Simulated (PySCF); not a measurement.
Ligands exchanged one at a time, Si OCH3-I. Gas-phase values, no solvent. One relaxed conformer stands for each flexible species; it need not be the lowest. Strings in code marks are SMILES.

The HOMO from two functionals at the same geometries (PBE0-D3(BJ)/def2-SVP), both in PySCF: PBE-D3(BJ)/def2-TZVP and B3LYP-D3(BJ)/def2-TZVP. B3LYP has the VWN-RPA correlation part, as in Gaussian. 

```csv
species,PBE-D3(BJ)/def2-TZVP (eV),B3LYP-D3(BJ)/def2-TZVP (eV)
1 of 4 OCH3 replaced by I (`CO[Si](I)(OC)OC`),-6.42,-7.35
"2 of 4 OCH3 replaced by I (`CO[Si](I)(I)OC` (C–O–Si–I torsion 180°, I–Si–O–C torsion -62°))",-6.39,-7.27
3 of 4 OCH3 replaced by I,-6.43,-7.30
4 of 4 OCH3 replaced by I (`I[Si](I)(I)I`),-6.58,-7.44
```

Over these rows, drawn at random from the members with no instability flagged (it was tested for open shells, ions and some series alone), PBE minus B3LYP-D3(BJ): mean +0.88 eV, from +0.87 eV to +0.93 eV.
